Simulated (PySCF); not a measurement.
Isomers of C3H11FOSi3.

All values: PBE0/pcSseg-1 (PySCF) at GFN2-xTB geometries, gas phase, one conformer each.

Task: Rank by HOMO energy, lowest first.
A. `[F:1][C@@H:2]1[CH2:3][Si@H:4]([O:5][SiH3:6])[CH2:7][SiH2:8]1` with C3–Si4–O5–Si6 -50°, F1–C2–C3–Si4 -79°, C2–C3–Si4–O5 78°, C3–Si4–C7–Si8 22°, Si4–C7–Si8–C2 -4°
B. `[CH3:1][SiH2:2]/[C:3]([F:4])=[CH:5]\[SiH2:6][O:7][SiH3:8]` with C1–Si2–C3–F4 -81°, C3–C5–Si6–O7 -47°, C5–Si6–O7–Si8 -171°
C. `[CH3:1][SiH:2]([CH3:3])[SiH2:4][Si@@H:5]([F:6])[CH:7]=[O:8]` with C1–Si2–Si4–Si5 79°, Si2–Si4–Si5–F6 -155°, Si4–Si5–C7–O8 43°

Result: A (-7.86 eV), B (-7.68 eV), C (-7.17 eV).

Task: Rank by dipole moment, highest first.
A. `[F:1][SiH2:2]/[CH:3]=[C:4](\[SiH3:5])[O:6][CH2:7][SiH3:8]` with F1–Si2–C3–C4 180°, C3–C4–O6–C7 0°, C4–O6–C7–Si8 180°
B. `[F:1][C@@H:2]1[CH2:3][Si@H:4]([O:5][SiH3:6])[CH2:7][SiH2:8]1` with C3–Si4–O5–Si6 -50°, F1–C2–C3–Si4 -79°, C2–C3–Si4–O5 78°, C3–Si4–C7–Si8 22°, Si4–C7–Si8–C2 -4°
C. `[CH3:1][SiH:2]([CH3:3])[SiH2:4][Si@@H:5]([F:6])[CH:7]=[O:8]` with C1–Si2–Si4–Si5 79°, Si2–Si4–Si5–F6 -155°, Si4–Si5–C7–O8 43°
D. `[CH3:1][Si@@H:2]([SiH3:3])[SiH2:4][C@@H:5]([F:6])[CH:7]=[O:8]` with C1–Si2–Si4–C5 -172°, Si2–Si4–C5–F6 -50°, Si4–C5–C7–O8 70°

Result: D (2.36 D), A (2.10 D), B (1.68 D), C (0.88 D).

Task: Rank by LUMO energy, lowest first.
A. `[CH3:1][Si@@H:2]([SiH3:3])[SiH2:4][C@@H:5]([F:6])[CH:7]=[O:8]` with C1–Si2–Si4–C5 -172°, Si2–Si4–C5–F6 -50°, Si4–C5–C7–O8 70°
B. `[F:1][C@@H:2]1[CH2:3][Si@H:4]([O:5][SiH3:6])[CH2:7][SiH2:8]1` with C3–Si4–O5–Si6 -50°, F1–C2–C3–Si4 -79°, C2–C3–Si4–O5 78°, C3–Si4–C7–Si8 22°, Si4–C7–Si8–C2 -4°
C. `[CH3:1][SiH:2]([CH3:3])[SiH2:4][Si@@H:5]([F:6])[CH:7]=[O:8]` with C1–Si2–Si4–Si5 79°, Si2–Si4–Si5–F6 -155°, Si4–Si5–C7–O8 43°
D. `[CH3:1][SiH2:2]/[C:3]([F:4])=[CH:5]\[SiH2:6][O:7][SiH3:8]` with C1–Si2–C3–F4 -81°, C3–C5–Si6–O7 -47°, C5–Si6–O7–Si8 -171°
E. `[F:1][SiH2:2]/[CH:3]=[C:4](\[SiH3:5])[O:6][CH2:7][SiH3:8]` with F1–Si2–C3–C4 180°, C3–C4–O6–C7 0°, C4–O6–C7–Si8 180°

Result: C (-1.87 eV), A (-1.27 eV), D (-0.86 eV), E (-0.58 eV), B (0.31 eV).

All values together:

```tsv
SMILES	μ (D)	HOMO (eV)	LUMO (eV)	lowest IAO charge (e)	highest IAO charge (e)	lowest Hirshfeld charge (e)	highest Hirshfeld charge (e)
F[C@@H]1C[Si@H](O[SiH3])C[SiH2]1	1.68	-7.86	0.31	-0.877 (O)	+1.141 (Si)	-0.303 (O)	+0.426 (Si)
F[SiH2]/C=C(\[SiH3])OC[SiH3]	2.10	-7.19	-0.58	-0.564 (C)	+1.096 (Si)	-0.216 (F)	+0.412 (Si)
C[Si@@H]([SiH3])[SiH2][C@@H](F)C=O	2.36	-7.62	-1.27	-0.688 (C)	+0.444 (Si)	-0.225 (O)	+0.244 (Si)
C[SiH](C)[SiH2][Si@@H](F)C=O	0.88	-7.17	-1.87	-0.708 (C)	+0.903 (Si)	-0.215 (C)	+0.352 (Si)
C[SiH2]/C(F)=C\[SiH2]O[SiH3]	1.71	-7.68	-0.86	-0.891 (O)	+1.017 (Si)	-0.298 (O)	+0.404 (Si)
```

Conformers: `[F:1][C@@H:2]1[CH2:3][Si@H:4]([O:5][SiH3:6])[CH2:7][SiH2:8]1` with C3–Si4–O5–Si6 -50°, F1–C2–C3–Si4 -79°, C2–C3–Si4–O5 78°, C3–Si4–C7–Si8 22°, Si4–C7–Si8–C2 -4°; `[F:1][SiH2:2]/[CH:3]=[C:4](\[SiH3:5])[O:6][CH2:7][SiH3:8]` with F1–Si2–C3–C4 180°, C3–C4–O6–C7 0°, C4–O6–C7–Si8 180°; `[CH3:1][Si@@H:2]([SiH3:3])[SiH2:4][C@@H:5]([F:6])[CH:7]=[O:8]` with C1–Si2–Si4–C5 -172°, Si2–Si4–C5–F6 -50°, Si4–C5–C7–O8 70°; `[CH3:1][SiH:2]([CH3:3])[SiH2:4][Si@@H:5]([F:6])[CH:7]=[O:8]` with C1–Si2–Si4–Si5 79°, Si2–Si4–Si5–F6 -155°, Si4–Si5–C7–O8 43°; `[CH3:1][SiH2:2]/[C:3]([F:4])=[CH:5]\[SiH2:6][O:7][SiH3:8]` with C1–Si2–C3–F4 -81°, C3–C5–Si6–O7 -47°, C5–Si6–O7–Si8 -171°.

Time and hardware: 5 timed runs behind this (PBE0/pcSseg-1 NMR shielding; inputs of 19 atoms) took 41 to 80 s of wall time each (median 76 s), on one thread of various Arm Neoverse processors. The hosts were shared, so the times are rough.
